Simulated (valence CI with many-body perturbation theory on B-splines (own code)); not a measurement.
Ts34+: electric-dipole lines

Calculated by relativistic CI+MBPT: five valence electrons over a frozen Dirac-Fock core [Xe] 4f14 5d10, a basis of 7 s, 7 p, 7 d, 7 f, 4 g, 2 h functions for each j, with the one-electron correlation potential Σ1, the two-electron term Σ2, the three-electron term Σ3, Breit, model QED; selected CI, second order for the rest, scaled by the run's own slope (own B-spline code, finite nucleus).

No measured spectrum was set against this ion. As an estimate, large intervals hold to a few tenths of a per cent, small ones and those within an open d or f shell to about a per cent. Among the levels kept, up to 890 cm⁻¹ of a level comes from second order outside the variational space, and about a tenth of that is noise between levels of different J, which matters for small intervals. The start configuration was taken from a lighter ion of the sequence.

Lines 201 to 250 of 538 in falling wavelength, among levels below 346520 cm⁻¹, chosen from the strongest by gf and those to the six lowest levels. Wavelengths and rates use the calculated energies. Electric multipoles are in the length gauge, E1 and E2 with the static RPA response of the core. Weak lines are less certain than strong ones. Lines between different terms over intervals too small for the method are left out, as are lines whose strength nearly cancels. Where a level lies close to another of its J and parity, the split of strength between their lines is uncertain. The highest levels of a list are the least certain.

Levels are named by their leading jj configuration (3d3/2^4 stands for four electrons in 3d with j = 3/2), which in mixed levels can hold well under half, so a name can repeat and another be missing. Letters in brackets count levels of one name in rising energy.

```tsv
λ vac (nm)	Upper	Lower	A (s⁻¹)	S (a.u.) with core polarisation	S without
87.29	(5f5/2^3 5f7/2 6s) J=3/2 [a]	(5f5/2^4 5f7/2) J=1/2	2.57e+04	3.38e-05	4.83e-05
86.95	(5f5/2^3 5f7/2 6s) J=9/2 [b]	(5f5/2^4 5f7/2) J=9/2 [a]	1.96e+04	6.36e-05	9.34e-05
86.69	(5f5/2^2 5f7/2^2 6s) J=19/2	(5f5/2^3 5f7/2^2) J=17/2 [b]	5.61e+03	3.61e-05	5.29e-05
86.69	(5f5/2^3 5f7/2 6s) J=3/2 [d]	(5f5/2^4 5f7/2) J=3/2 [b]	2.85e+04	3.66e-05	5.40e-05
86.51	(5f5/2^2 5f7/2^2 6s) J=11/2 [b]	(5f5/2^3 5f7/2^2) J=9/2 [b]	1.64e+04	6.30e-05	9.22e-05
86.35	(5f5/2^2 5f7/2^2 6s) J=5/2 [b]	(5f5/2^3 5f7/2^2) J=3/2 [b]	7.58e+04	1.44e-04	2.10e-04
86.34	(5f5/2^2 5f7/2^2 6s) J=17/2 [a]	(5f5/2^3 5f7/2^2) J=17/2 [a]	5.89e+03	3.37e-05	4.92e-05
86.31	(5f5/2^2 5f7/2^2 6s) J=9/2 [d]	(5f5/2^3 5f7/2^2) J=7/2 [c]	1.34e+04	4.27e-05	6.33e-05
86.16	(5f5/2^3 5f7/2 6s) J=1/2 [a]	(5f5/2^4 5f7/2) J=3/2 [a]	1.38e+03	8.71e-07	1.14e-06
86.03	(5f5/2^3 5f7/2^2) J=9/2 [f]	(5f5/2^4 6s) J=9/2	5.06e+04	1.59e-04	2.36e-04
86.01	(5f5/2^2 5f7/2^2 6s) J=11/2 [c]	(5f5/2^3 5f7/2^2) J=9/2 [d]	3.18e+04	1.20e-04	1.76e-04
85.94	(5f5/2^2 5f7/2^2 6s) J=3/2 [d]	(5f5/2^3 5f7/2^2) J=5/2 [d]	1.79e+05	2.24e-04	3.33e-04
85.86	(5f5/2^2 5f7/2^2 6s) J=11/2 [e]	(5f5/2^3 5f7/2^2) J=11/2 [e]	4.65e+04	1.74e-04	2.57e-04
85.71	(5f5/2^3 5f7/2 6s) J=9/2 [a]	(5f5/2^4 5f7/2) J=7/2 [a]	7.66e+03	2.38e-05	3.45e-05
85.42	(5f5/2^2 5f7/2^2 6s) J=5/2 [e]	(5f5/2^3 5f7/2^2) J=7/2 [d]	2.86e+04	5.29e-05	7.73e-05
85.18	(5f5/2^2 5f7/2^2 6s) J=11/2 [f]	(5f5/2^3 5f7/2^2) J=13/2 [d]	1.82e+04	6.67e-05	9.81e-05
85.00	(5f5/2^2 5f7/2^2 6s) J=7/2 [f]	(5f5/2^3 5f7/2^2) J=5/2 [e]	1.66e+04	4.02e-05	5.99e-05
84.91	(5f5/2^2 5f7/2^3) J=15/2 [e]	(5f5/2^3 5f7/2 6s) J=17/2	5.93e+04	2.87e-04	4.26e-04
84.90	(5f5/2^2 5f7/2^2 6s) J=3/2 [c]	(5f5/2^3 5f7/2^2) J=5/2 [c]	8.30e+04	1.00e-04	1.49e-04
84.85	(5f5/2^2 5f7/2^2 6s) J=9/2 [b]	(5f5/2^3 5f7/2^2) J=9/2 [b]	2.81e+04	8.46e-05	1.24e-04
84.80	(5f5/2^3 5f7/2^2) J=9/2 [e]	(5f5/2^4 6s) J=7/2	3.05e+04	9.19e-05	1.36e-04
84.73	(5f5/2^2 5f7/2^2 6s) J=7/2 [f]	(5f5/2^3 5f7/2^2) J=9/2 [e]	2.26e+04	5.43e-05	8.04e-05
84.48	(5f5/2^2 5f7/2^2 6s) J=19/2	(5f5/2^3 5f7/2^2) J=19/2	5.61e+03	3.34e-05	5.00e-05
84.44	(5f5/2^3 5f7/2 6s) J=15/2 [a]	(5f5/2^4 5f7/2) J=15/2	2.31e+04	1.10e-04	1.62e-04
84.40	(5f5/2^2 5f7/2^2 6s) J=13/2 [f]	(5f5/2^3 5f7/2^2) J=13/2 [d]	5.17e+04	2.15e-04	3.18e-04
84.23	(5f5/2^2 5f7/2^3) J=11/2 [g]	(5f5/2^3 5f7/2 6s) J=13/2 [a]	2.93e+04	1.04e-04	1.54e-04
84.19	(5f5/2^3 5f7/2 6s) J=9/2 [c]	(5f5/2^4 5f7/2) J=9/2 [b]	5.43e+04	1.60e-04	2.36e-04
83.83	(5f5/2^3 5f7/2 6s) J=13/2 [b]	(5f5/2^4 5f7/2) J=13/2	3.58e+04	1.46e-04	2.13e-04
83.79	(5f5/2^2 5f7/2^2 6s) J=15/2 [d]	(5f5/2^3 5f7/2^2) J=15/2 [c]	1.99e+04	9.24e-05	1.36e-04
83.75	(5f5/2^3 5f7/2 6s) J=5/2 [f]	(5f5/2^3 5f7/2^2) J=7/2 [a]	2.43e+04	4.23e-05	6.35e-05
83.55	(5f5/2^2 5f7/2^3) J=11/2 [h]	(5f5/2^3 5f7/2 6s) J=11/2 [b]	1.23e+04	4.25e-05	6.25e-05
83.24	(5f5/2^2 5f7/2^2 6s) J=13/2 [e]	(5f5/2^3 5f7/2^2) J=11/2 [d]	2.40e+04	9.58e-05	1.39e-04
83.01	(5f5/2^3 5f7/2^2) J=7/2 [f]	(5f5/2^4 6s) J=9/2	2.87e+04	6.48e-05	9.67e-05
82.95	(5f5/2^2 5f7/2^2 6s) J=13/2 [c]	(5f5/2^3 5f7/2^2) J=13/2 [c]	2.75e+04	1.08e-04	1.59e-04
82.66	(5f5/2^3 5f7/2 6s) J=15/2 [b]	(5f5/2^4 5f7/2) J=13/2	2.78e+04	1.24e-04	1.81e-04
82.47	(5f5/2^2 5f7/2^3) J=11/2 [e]	(5f5/2^3 5f7/2 6s) J=9/2 [a]	1.05e+04	3.48e-05	5.20e-05
82.44	(5f5/2^2 5f7/2^2 6s) J=13/2 [f]	(5f5/2^3 5f7/2^2) J=11/2 [e]	2.09e+04	8.09e-05	1.20e-04
82.35	(5f5/2^2 5f7/2^2 6s) J=17/2 [b]	(5f5/2^3 5f7/2^2) J=19/2	8.39e+03	4.16e-05	6.25e-05
82.22	(5f5/2^3 5f7/2 6s) J=7/2 [a]	(5f5/2^4 5f7/2) J=5/2 [a]	9.46e+02	2.08e-06	3.25e-06
81.55	(5f5/2^3 5f7/2 6s) J=3/2 [a]	(5f5/2^4 5f7/2) J=3/2 [a]	6.66e+02	7.13e-07	8.94e-07
81.49	(5f5/2^2 5f7/2^3) J=9/2 [h]	(5f5/2^3 5f7/2 6s) J=11/2 [b]	1.56e+04	4.16e-05	6.21e-05
81.45	(5f5/2^3 5f7/2 6s) J=13/2 [b]	(5f5/2^4 5f7/2) J=11/2 [a]	1.12e+04	4.17e-05	5.90e-05
80.76	(5f5/2^2 5f7/2^2 6s) J=9/2 [d]	(5f5/2^3 5f7/2^2) J=9/2 [d]	4.36e+04	1.13e-04	1.66e-04
80.70	(5f5/2^3 5f7/2 6s) J=9/2 [d]	(5f5/2^4 5f7/2) J=9/2 [b]	4.37e+04	1.13e-04	1.69e-04
80.57	(5f5/2^2 5f7/2^2 6s) J=5/2 [b]	(5f5/2^3 5f7/2^2) J=5/2 [b]	8.55e+04	1.32e-04	1.94e-04
80.44	(5f5/2^2 5f7/2^2 6s) J=13/2 [e]	(5f5/2^3 5f7/2^2) J=15/2 [c]	4.52e+04	1.63e-04	2.40e-04
80.39	(5f5/2^3 5f7/2 6s) J=3/2 [d]	(5f5/2^4 5f7/2) J=5/2 [b]	7.19e+04	7.38e-05	1.08e-04
80.06	(5f5/2^2 5f7/2^2 6s) J=9/2 [d]	(5f5/2^3 5f7/2^2) J=11/2 [c]	1.45e+04	3.68e-05	5.61e-05
80.05	(5f5/2^2 5f7/2^2 6s) J=9/2 [f]	(5f5/2^3 5f7/2^2) J=7/2 [c]	5.04e+04	1.28e-04	1.91e-04
79.95	(5f5/2^2 5f7/2^2 6s) J=15/2 [c]	(5f5/2^3 5f7/2^2) J=17/2 [b]	3.69e+04	1.49e-04	2.24e-04
```

Cost: the run behind this took 22 min of wall time on one thread of Intel Xeon at 2.3 GHz. The host was shared, so the time is rough.
